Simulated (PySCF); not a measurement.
**Converging AtN in the basis (PBE0)**

PySCF, UKS reference; triplet, unpaired electrons π ↑↑; De to At + N without counterpoise correction.

| basis | relativity | functions | Re (Å) | ωe (cm⁻¹) | De (eV) | μ (D) |
| --- | --- | --- | --- | --- | --- | --- |
| cc-pVDZ-PP/cc-pVDZ | scalar-relativistic core potentials | 37 | 2.120 | 550 | 1.59 | -1.77 |
| def2-SVP | scalar-relativistic core potentials | 40 | 2.116 | 553 | 1.59 | -1.92 |
| def2-SVPD | scalar-relativistic core potentials | 55 | 2.105 | 569 | 1.72 | -1.80 |
| cc-pVTZ-PP/cc-pVTZ | scalar-relativistic core potentials | 69 | 2.073 | 586 | 1.81 | -1.85 |
| x2c-TZVPPall | spin-free X2C | 114 | 2.062 | 591 | 1.87 | -1.97 |

Problem. How does each smaller set differ from the one with most functions, x2c-TZVPPall?

Solution. cc-pVDZ-PP/cc-pVDZ: +5.8 pm, -6.9 % in ωe, -0.28 eV in De; def2-SVP: +5.4 pm, -6.4 % in ωe, -0.28 eV in De; def2-SVPD: +4.3 pm, -3.7 % in ωe, -0.15 eV in De; cc-pVTZ-PP/cc-pVTZ: +1.1 pm, -0.8 % in ωe, -0.06 eV in De. All at PBE0; the set with most functions is neither the basis-set limit nor always the best. The rows treat relativity differently, so the differences are not basis effects alone.

A positive dipole means At(−)N(+). Spin–orbit coupling is left out, which matters for elements this heavy, above all for dissociation energies. The state was picked by a PBE0 search and need not be the measured ground state.
